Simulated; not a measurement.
Input:
A basis named .json is the Basis Set Exchange file of that set.

Input:
```yaml
crystal:
  periodic: [false, false, false]
  atoms:
    - {symbol: Si, position_ang: [-1.53619033, 0.29221664, -0.40696884]}
    - {symbol: As, position_ang: [0.71875004, -0.13014525, 0.20687279]}
    - {symbol: H, position_ang: [-1.78935326, 1.75630085, -0.29774002]}
    - {symbol: H, position_ang: [-2.42810929, -0.40119054, 0.56423249]}
    - {symbol: H, position_ang: [1.29611773, 0.41542681, -1.09383569]}
    - {symbol: H, position_ang: [0.70925816, -1.56677673, -0.30189512]}
basis:
  gaussian:
    orbitals: def2-TZVPPD.json
    fitting: {mean_field: def2-universal-jkfit, correlation: def2-TZVPPD-RIFIT.json}
total_charge: -1
magnetization: {spin_polarized: false}
correlation: {method: mp2, electrons: outside_noble_gas}
```

### Question
What final total energy does it print?

### Answer
-2525.72532 Eh (RI-MP2/def2-TZVPPD). The basis has 170 functions.

This state (charge -1, singlet) is run at the relaxed geometry of the species with charge 0 and multiplicity 2.
